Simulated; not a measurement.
The same path of C₂H₂SSe (6 atoms, charge 0, multiplicity 1) was run twice with different band settings. Lost on the way: C2–Se4, C3–H5. Made: Se4–H5.

Level of theory: RKS r2SCANh-D4/def2-SVP.

Relaxed end points:

```xyz
6
Properties=species:S:1:pos:R:3
S -0.375 -2.253 0.376
C -0.357 -0.703 -0.009
C 0.400 0.534 0.045
Se -1.374 0.663 -0.851
H 1.268 0.642 -0.614
H 0.480 1.053 1.007
```

```xyz
6
Properties=species:S:1:pos:R:3
S -0.456 -2.552 0.532
C -0.226 -1.012 0.508
C -0.037 0.289 0.465
Se -0.448 1.161 -1.186
H 0.933 1.184 -1.704
H 0.276 0.867 1.338
```

Common settings: movable images 5; climbing image yes; optimiser quadratic models (default); start path through a guess of the saddle point; force threshold 0.03 eV/Å; iteration limit 60; end points relaxed.

| run | spring |
| --- | --- |
| 1 | 5.0 eV/Å² |
| 2 | 20.0 eV/Å² |

Q: What does each run give, and how far can it be trusted?

A: Run 1: converged after 15 iterations, highest image 1.689 eV above the first end. A vibrational analysis at the climbing image gives one clearly imaginary mode, 725i cm⁻¹: a first-order saddle point.
Run 2: converged after 13 iterations, highest image 1.689 eV above the first end. Another band between the same ends (5 images) ends at a top of the same energy, where a vibrational analysis finds 1 clearly imaginary mode.
The orbitals stay closed-shell, which can raise the energy where a bond breaks towards radicals; this wasn't checked here.

Wall-clock times: r2SCANh-D4/def2-SVP relaxation (2 runs, 6 atoms), 31 to 41 s each; r2SCANh-D4/def2-SVP vibrational analysis, 73 s; r2SCANh-D4/def2-SVP path search (2 runs, 6 atoms), 3.9 to 4.3 min each. They ran on 2 threads of Arm Neoverse V2. The times give a sense of scale, and aren't a controlled comparison. The hosts were shared, and the program was a development build.
